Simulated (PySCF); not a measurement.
HClTe, singlet, at a GFN2-xTB geometry (core potentials on Te); PBE0/def2-SVP (PySCF).

This input is right and runs as meant.

The PySCF input:
```python
from pyscf import gto, scf, dft

mol = gto.M(
    atom='''
Te   -0.30154657   -0.28540309    0.38677778
H    -1.32486444   -0.80170241   -0.79095658
Cl    1.00031094    0.92015664   -1.13655813
''',
    basis='def2-svp',
    ecp={'Te': 'def2-svp'},
    verbose=4,
)

mf = dft.RKS(mol)
mf.xc = 'pbe0'
mf.kernel()
```

It converges to -728.52681 Eh.

Edit:
```diff
 mf = dft.RKS(mol)
-mf.xc = 'pbe0'
+mf = mf.define_xc_('0.25*HF + 0.75*PBE, PBE', xctype='GGA')
 mf.kernel()
```

Problem. Predict the outcome of the edited job.

Solution. The hybrid was given through define_xc_ with an HF term. The run ends without an error, but the exact-exchange term is dropped: -716.66500 Eh against -728.52681 Eh for the correct input.

Edit:
```diff
 mf = dft.RKS(mol)
-mf.xc = 'pbe0'
+mf.xc = '0.25*HF + 0.75*PBE + PBE'
 mf.kernel()
```

Problem. What does the program do after this edit?

Solution. The text has no comma between exchange and correlation. The run ends without an error, but with the wrong result: -778.00579 Eh against -728.52681 Eh for the correct input (-49.48 Eh). Signs: functional in use 0.25*HF + 0.75*PBE + PBE in place of pbe0.
